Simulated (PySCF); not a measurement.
Structure problem from calculated spectra and properties.

Formula: C6H6FN.

| Item | Value |
| --- | --- |
| 13C NMR | chemical shifts (computed TMS as zero) by class: 165.6 (1 C), 103.3 (1 C), 84.1 (1 C), 79.9 (1 C), 74.2 (1 C), 51.2 (1 C) ppm [GIAO PBE0/pcSseg-1] |
| Rotational structure | rotational constants A, B, C: 3.168, 1.814, 1.345 GHz [GFN2-xTB] |
| 1H NMR | chemical shifts (computed TMS as zero) by class: 7.31 (1 H), 5.56 (1 H), 4.67 (1 H), 4.50 (1 H), 3.82 (1 H), 1.79 (1 H) ppm [GIAO PBE0/pcSseg-1] |
| UV, first state | lowest singlet excitation: 5.28 eV (235 nm, f = 0.003) [TDDFT PBE0/def2-SVPD] |
| NMR, other nuclei | isotropic shieldings of nuclei other than C and H, by class: -117 (1 N), 361 (1 F) ppm [GIAO PBE0/pcSseg-1] |
| Triplet | lowest triplet excitation (Tamm–Dancoff): 4.43 eV [TDA PBE0/def2-SVPD] |

Gas-phase values; electronic properties from PySCF, density fitting. Levels stand in brackets. Isolated species at its GFN2-xTB geometry, gas phase. NMR classes are plain means over equivalent atoms (diastereotopic ones count apart unless rotation or inversion swaps them), as if these changed places fast.

Question: What is the compound? Reason from the data.

Answer: Numbering: `[CH:1]#[C:2][C@@H:3]1[CH:4]=[N:5][CH2:6][C@H:7]1[F:8]`. Its formula, C6H6FN, gives 4 degrees of unsaturation: 1 ring and 3 π bonds in the structure found. 6 carbons fall into 6 classes; from least to most shielded: imine carbon [C4] (165.6 ppm), sp3 C–F carbon [C7] (103.3 ppm), alkyne carbon [C2] (84.1 ppm), terminal alkyne carbon [C1] (79.9 ppm), ring sp3 carbon bound to nitrogen [C6] (74.2 ppm), propargylic carbon [C3] (51.2 ppm). Hydrogen classes from least to most shielded: 1 H on an imine carbon, C4 (7.31 ppm), 1 H on an sp3 C–F carbon, C7 (5.56 ppm), 1 H on an sp3 carbon bound to nitrogen, C6 (4.67 ppm), 1 H on an sp3 carbon bound to nitrogen, C6 (4.50 ppm), 1 H on a propargylic carbon, C3 (3.82 ppm), 1 H on a terminal alkyne carbon, C1 (1.79 ppm). The other shieldings belong to: -117 ppm, imine nitrogen [N5]; 361 ppm, alkyl fluorine [F8]. S1 is mainly HOMO→LUMO (weight 0.92); the largest Löwdin shares of the orbital it empties are 0.40 on the imine nitrogen, 0.14 on the terminal alkyne carbon, 0.11 on the alkyne carbon and 0.09 on the imine carbon, of the orbital it fills 0.34 on the imine nitrogen, 0.32 on the imine carbon, 0.07 on the propargylic carbon and 0.06 on the hydrogen on a C=N carbon. The optimised geometry has point group C1 and is an asymmetric top. Structure: `C#C[C@@H]1C=NC[C@H]1F`. Computed isomers that give other values at the same levels: `Nc1ccccc1F` (rotational constant A: 3.305 GHz; this holds for the one conformer computed); `Nc1ccc(F)cc1` (13C chemical shifts (computed TMS as zero) by class: 164.4 (1 C), 148.1 (1 C), 122.2 (2 C), 116.9 (2 C) ppm); `Nc1cccc(F)c1` (rotational constant A: 3.763 GHz; this holds for the one conformer computed). The assignments are read from this structure; whether some other isomer fits the data as well wasn't checked. The mirror image fits equally.

Timing: 5 timed runs behind this (inputs of 14 atoms) took 15 to 42 s of wall time each (median 30 s), on one thread of Arm Neoverse V1 (where recorded). Among them: PBE0/pcSseg-1 NMR shielding (2 runs), 15 to 19 s each; TDDFT PBE0/def2-SVPD, 30 s. The times give a sense of scale, and aren't a controlled comparison. Some hosts were shared with other jobs, which can slow a run.
